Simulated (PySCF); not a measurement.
## Finite-field polarisability of Co²⁺ (cobalt, charge +2)

[Ar] 3d7, high-spin 4F determinant. All numbers are calculated (PySCF 2.14, scalar relativity by spin-free X2C-1e, in ANO-RCC-VTZP (6s5p3d2f1g, 59 functions)). Frozen: [Ar]. Energy changes in a uniform field (μhartree):

| axis | F (au) | HF | MP2 | CCSD | CCSD(T) |
| --- | --- | --- | --- | --- | --- |
| x | 0.0082 | -100.354 | -111.424 | -109.902 | -110.916 |
| x | 0.0164 | -401.538 | -445.883 | -439.798 | -443.863 |
| y | 0.0082 | -100.354 | -111.424 | -109.902 | -110.916 |
| y | 0.0164 | -401.538 | -445.883 | -439.798 | -443.863 |
| z | 0.0082 | -100.362 | -111.437 | -109.916 | -110.931 |
| z | 0.0164 | -401.669 | -446.086 | -440.005 | -444.080 |

**Question.** Derive α along x at CCSD(T) from the two fields.

**Answer.** With ΔE = −αF²/2 − γF⁴/24, α = −(16 ΔE(F) − ΔE(2F))/(6F²) = 3.299 bohr³.

**Question.** And the mean polarisability at each level?

**Answer.** HF 2.985, MP2 3.314, CCSD 3.268, CCSD(T) 3.299 bohr³.

The basis has no added diffuse functions, which lowers α.
